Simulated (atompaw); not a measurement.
## How hard is this actinium PAW (atompaw) potential?

Ac, PAW, made with atompaw 4.2.0.5 (PBE, scalar-relativistic). Core [Xe] 4f14 5d10 6s2, reference 5f0 6p6 6d1 7s1.5 7p0 (charge +0.5). Waves: 7s (bound): rc 3.00 bohr; 7s channel at 4.8 Ry: rc 3.00 bohr; 6p (bound): rc 3.00 bohr; 7p (bound, empty): rc 2.65 bohr; 6d (bound): rc 3.00 bohr; 6d channel at 0.6 Ry: rc 3.00 bohr; 5f (bound, empty): rc 3.00 bohr; 5f channel at 3.8 Ry: rc 3.00 bohr. Local part: vpsmatchnc scheme with l = 4 at 1 Ry, radius 2.40 bohr. Core correction: smooth core density matched at 2.80 bohr. Augmentation charge: sinc compensation charge, radius 2.55 bohr; PAW radius 3.00 bohr; waves and projectors: custom rrkj gramschmidtortho.

The pseudo-atom Hamiltonian at the reference potential is diagonalised in spherical Bessel functions j_l(qr) that vanish at 20 bohr, with q² up to the cutoff. All-electron valence levels (Ry): 7s -0.4585, 6p -1.6811, 7p -0.2266, 6d -0.3490, 5f -0.1949.

Question: How do the lowest levels (Ry) of each channel move with the cutoff, and are there ghosts?

Answer:

| cutoff (Ry) | s #1 | s #2 | s #3 | p #1 | p #2 | p #3 | d #1 | d #2 | f #1 | f #2 | Σ f·Δε (mRy) |
| --- | --- | --- | --- | --- | --- | --- | --- | --- | --- | --- | --- |
| 8 | -6.9515 | -0.4501 | -0.0947 | -1.6796 | -0.2216 | -0.0324 | -0.3462 | -0.0447 | 0.0086 | 0.1086 | 24.9 |
| 10 | -8.2723 | -0.4572 | -0.0959 | -1.6809 | -0.2244 | -0.0334 | -0.3486 | -0.0450 | -0.1136 | 0.0111 | 3.8 |
| 12 | -9.2840 | -0.4583 | -0.0960 | -1.6810 | -0.2258 | -0.0340 | -0.3489 | -0.0451 | -0.1865 | 0.0107 | 1.4 |
| 15 | -10.2414 | -0.4584 | -0.0960 | -1.6811 | -0.2265 | -0.0342 | -0.3489 | -0.0451 | -0.1946 | 0.0106 | 0.5 |
| 18 | -11.7198 | -0.4584 | -0.0961 | -1.6811 | -0.2266 | -0.0342 | -0.3490 | -0.0451 | -0.1946 | 0.0106 | 0.2 |
| 21 | -12.5634 | -0.4585 | -0.0966 | -1.6811 | -0.2266 | -0.0342 | -0.3490 | -0.0451 | -0.1948 | 0.0105 | 0.1 |
| 400 | -14.4243 | -4.0043 | -0.4585 | -2.6023 | -1.6811 | -0.2266 | -0.3490 | -0.0451 | -0.1949 | 0.0105 | 0.0 |

Result: ghost states, extra bound levels that the all-electron valence spectrum of the same l lacks: s at -196.3 eV, s at -54.5 eV, p at -35.4 eV (a true bound ghost makes a file unfit for plane-wave use); 10 mRy is reached at 10 Ry and 1 mRy at 15 Ry.

Timing: the atompaw run behind this took 10 s on one thread (processor not recorded).
